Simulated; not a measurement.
A set of 12 reactions (group exchange), with CCSD(T)/CBS values in kJ/mol:

```csv
reaction,ΔE
`[NH2][GeH]([F])[SiH3]` + `C=CN(C)C` → `C=CN(C)[SiH3]` + `[CH3][GeH]([NH2])[F]`,-102.9
`F[SiH2][SiH](F)Br` + CH₄ → `C[SiH](F)[SiH2]F` + HBr,100.4
`[SeH]C1C[SiH2]1` + `[CH3][AlH][OH]` → `[CH3][Al]([OH])[SeH]` + `C1C[SiH2]1`,-166.9
`NC(=S)[SeH]` + CH₄ → `CC(N)=S` + H₂Se,-0.9
`CC1=C(C)B1` + `B[CH2][AlH2]` → `CB[CH2][AlH2]` + `CC1=CB1`,-27.9
`[SiH3]OC([SiH3])S` + `BBC` → `BBC[SiH3]` + `[SiH3]OCS`,-17.4
`C[SiH](O)C=O` + `[SnH4]` → `C[SiH](O)[SnH3]` + `C=O`,-28.0
`C[CH](F)[SnH2][F]` + `C=C` → `C=[CH][SnH2][F]` + `CCF`,-23.0
`OB[SiH2][AlH2]` + `N#COCN` → `N#COBO` + `NC[SiH2][AlH2]`,-156.3
`C#CC[SeH]` + `C[O][GeH2][Cl]` → `C[O][GeH]([Cl])[SeH]` + `C#CC`,-132.1
`[Au][Au]` + `FBr` → `[F][Au]` + `[Br][Au]`,-79.4
`[CH3][Ge]([CH3])([Cl])[SeH]` + `OCF` → `OC(F)[SeH]` + `[CH3][GeH]([CH3])[Cl]`,114.8
```

Program: an electronic-structure code. Geometries: PBE0-D4/def2-TZVP. ΔE: electronic, gas phase. CBS: MP2 limit from def2 TZ/QZ plus the TZ coupled-cluster correction, frozen cores. This one scheme is used for every species. Functionals use def2-TZVPP. B3LYP here is the variant with VWN-RPA as its local correlation; programs differ in this. Elements past krypton have def2 core potentials. For Au, Br, Ge, Se, Sn outer-core shells are correlated without core-valence functions, which leaves a few kJ/mol of doubt a bond. Scalar relativity is left out up to krypton. One conformer a species, not always the lowest.

(1) Give the mean, mean absolute and largest difference (level minus CCSD(T)/CBS, kJ/mol) for: PBE-D4, r2SCAN-D4, ωB97X-V, ωB97M-V, B2PLYP, PBE, PBE0, B3LYP, SCS-MP2/def2-TZVPP, CCSD(T)/def2-TZVPP, HF/def2-QZVPP, MP2/def2-QZVPP, MP2/CBS(def2), CCSD/CBS(def2). (An estimate is asked.)

The largest T1 diagnostic in the set is 0.030, for `[F][Au]` (customary mark 0.02).

CCSD(T)/CBS is a level of theory with its own doubt, and the functionals carry their triple-zeta basis error, so these figures describe this set and don't rank the functionals.

## Answers

(1) Computed: 
| level | mean | mean absolute | largest |
| --- | --- | --- | --- |
| PBE-D4 | 6.3 | 8.4 | 24.5 |
| r2SCAN-D4 | 1.7 | 5.4 | 13.3 |
| ωB97X-V | -0.6 | 5.9 | -24.9 |
| ωB97M-V | -1.3 | 4.3 | -20.5 |
| B2PLYP | 2.1 | 3.3 | 9.9 |
| PBE | 5.6 | 8.2 | 26.0 |
| PBE0 | 1.8 | 4.5 | 17.8 |
| B3LYP | 2.9 | 5.2 | 12.8 |
| SCS-MP2/def2-TZVPP | 2.9 | 6.0 | 26.8 |
| CCSD(T)/def2-TZVPP | 0.5 | 2.4 | 6.6 |
| HF/def2-QZVPP | -7.5 | 12.4 | -55.9 |
| MP2/def2-QZVPP | 2.7 | 6.7 | 34.1 |
| MP2/CBS(def2) | 2.5 | 7.1 | 33.8 |
| CCSD/CBS(def2) | -1.6 | 2.0 | -6.2 |

Wall times of runs on species here (2 to 14 atoms): PBE-D4/def2-TZVPP single point (47 runs), 0.3 to 14 s each on 2 to 4 threads; r2SCAN-D4/def2-TZVPP single point (47 runs), 0.6 to 22 s each on 2 to 4 threads; B97M-V/def2-TZVPP single point (39 runs), 1 to 34 s each on 2 to 4 threads; wB97M-V/def2-TZVPP single point (47 runs), 0.9 to 59 s each on 2 to 4 threads; PBE0-D4/def2-TZVP relaxation (47 runs), 0.85 s to 2 min each on 2 to 4 threads, plus one NVIDIA H100 GPU for 2 of the runs; PBE0-D4/def2-TZVP vibrational analysis (38 runs), 1.7 s to 5.5 min each on 2 to 4 threads. They ran on various AMD EPYC, Arm Neoverse and Intel Xeon processors (where recorded). Some hosts and some GPUs were shared, and the program was a development build.
